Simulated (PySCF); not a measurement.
Ti(SMe)(NMe2)3: computed shieldings and shifts

Ti(SMe)(NMe2)3, C7H21N3STi, point group C1.

Cartesian coordinates in Å; atom numbers follow the order of the lines, from 1:
```xyz
33

Ti   -0.145    0.196    0.253
S     0.045    0.506    2.567
C     1.276   -0.758    3.035
H     1.973   -0.970    2.210
H     0.781   -1.693    3.337
H     1.856   -0.383    3.890
N     1.568    0.026   -0.497
C     2.529    1.027   -0.105
C     2.078   -0.960   -1.408
H     3.423    0.574    0.368
H     2.088    1.717    0.634
H     2.882    1.627   -0.967
H     1.291   -1.682   -1.668
H     2.439   -0.499   -2.350
H     2.933   -1.518   -0.977
N    -0.992    1.707   -0.437
C    -2.268    1.917    0.198
C    -0.600    2.714   -1.377
H    -2.299    2.865    0.768
H    -2.480    1.104    0.919
H    -3.102    1.931   -0.533
H     0.388    2.480   -1.798
H    -1.317    2.788   -2.219
H    -0.547    3.717   -0.908
N    -1.129   -1.331   -0.234
C    -0.760   -2.553    0.429
C    -2.285   -1.443   -1.076
H    -1.560   -2.924    1.100
H     0.140   -2.407    1.050
H    -0.528   -3.361   -0.294
H    -2.510   -0.476   -1.551
H    -2.130   -2.184   -1.885
H    -3.183   -1.766   -0.511
```

GIAO calculations in PySCF 2.14.0 with density-fitted response routines on the PBE0-D3(BJ)/def2-SVP structure: isolated species, non-relativistic, equivalent atoms averaged; basis pcSseg-1 (pcSseg-2 on Ti).

Question: Give the isotropic shieldings (ppm) with B3LYP, PBE, PBE0.

Answer: 
```json
{"atoms": "Ti1", "environment": "Ti bonded to 3 N, S", "B3LYP": "-832", "PBE": "-846", "PBE0": "-772"}
{"atoms": "S2", "environment": "sulfur bonded to C, Ti", "B3LYP": "301", "PBE": "312", "PBE0": "352"}
{"atoms": "N7/N16/N25", "environment": "nitrogen bonded to 2 C, Ti", "B3LYP": "-13.5", "PBE": "1.4", "PBE0": "-1.6"}
{"atoms": "C8/C9/C17/C18/C26/C27", "environment": "carbon bonded to N, 3 H", "B3LYP": "135.8", "PBE": "135.9", "PBE0": "141.8"}
{"atoms": "C3", "environment": "carbon bonded to S, 3 H", "B3LYP": "160.9", "PBE": "160.8", "PBE0": "167.1"}
{"atoms": "H10/H11/H12/H13/H14/H15/H19/H20/H21/H22/H23/H24/H28/H29/H30/H31/H32/H33", "environment": "hydrogen on a carbon bonded to N", "B3LYP": "28.27", "PBE": "28.02", "PBE0": "28.18"}
{"atoms": "H4/H5/H6", "environment": "hydrogen on a carbon bonded to S", "B3LYP": "29.03", "PBE": "28.75", "PBE0": "28.94"}
{"atoms": "HOMO–LUMO gap (eV)", "environment": "–", "B3LYP": "4.69", "PBE": "3.08", "PBE0": "5.15"}
```

Question: And the chemical shifts, against references computed in the same way?

Answer: 
| atoms | nucleus, reference | B3LYP | PBE | PBE0 |
| --- | --- | --- | --- | --- |
| Ti1 | 49Ti, TiCl4 | -169 | -141 | -169 |
| S2 | 33S, CS2 | 185 | 178 | 144 |
| N7/N16/N25 | 15N, NH3 | 277.0 | 263.6 | 267.2 |
| C8/C9/C17/C18/C26/C27 | 13C, TMS | 43.4 | 44.2 | 42.7 |
| C3 | 13C, TMS | 18.4 | 19.2 | 17.3 |
| H10/H11/H12/H13/H14/H15/H19/H20/H21/H22/H23/H24/H28/H29/H30/H31/H32/H33 | 1H, TMS | 3.12 | 3.18 | 3.09 |
| H4/H5/H6 | 1H, TMS | 2.36 | 2.45 | 2.32 |

Question: Which part of the shielding of Ti1 depends on the functional?

Answer: Diamagnetic: B3LYP 1618, PBE 1620, PBE0 1617 ppm; paramagnetic: B3LYP -2450, PBE -2465, PBE0 -2389 ppm. The diamagnetic part, set mainly by inner electrons, hardly moves; the paramagnetic part goes with low-lying magnetically allowed excitations and carries the spread.

The averaged N atoms aren't alike in the static structure (σ from -21 to -5 ppm); the average presumes fast exchange among these sites. Experimental scales use liquid or dissolved standards, which lie at an offset from isolated NH3 (liquid NH3: subtract about 20 ppm). Unscaled 15N shifts of sp2 nitrogen come out 20 to 40 ppm too high even then.

Wall time of the runs with 33 atoms in the input: B3LYP/pcSseg-1 Ti:pcSseg-2 NMR shielding, 3 min; PBE/pcSseg-1 Ti:pcSseg-2 NMR shielding, 3.7 min; PBE0/pcSseg-1 Ti:pcSseg-2 NMR shielding, 4.1 min. They ran on 2 threads of Intel Xeon Platinum 8259CL. This isn't a like-for-like benchmark. The hosts were shared, so the times are rough.
